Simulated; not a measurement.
Species: Cu. Configuration: [Ne] 3s2 3p5 3d10 4s1 4p1 (not the ground configuration). Method: Dirac Kohn-Sham, PBEsol, spin-unpolarised, spherical densities, point nucleus; open shells fill j = l - 1/2 first; computed with a radial shooting solver on a logarithmic mesh with Libxc functionals.

Spin-orbit splittings of the eigenvalues, e(l+1/2) - e(l-1/2), with zeta = 2 splitting/(2l+1) and mean radii in bohr:

| shell | occ. | splitting (eV) | zeta (eV) | <r> j=l-1/2 | <r> j=l+1/2 |
|---|---|---|---|---|---|
| 2p | 6 | 20.51 | 13.67 | 0.2041 | 0.2074 |
| 3p | 5 | 2.622 | 1.748 | 0.7363 | 0.7467 |
| 3d | 10 | 0.3004 | 0.1201 | 0.9323 | 0.9396 |
| 4p | 1 | 0.07287 | 0.04858 | 3.864 | 3.929 |

Cost: the run behind this needed 0.12 s of wall time on one thread (processor not recorded).
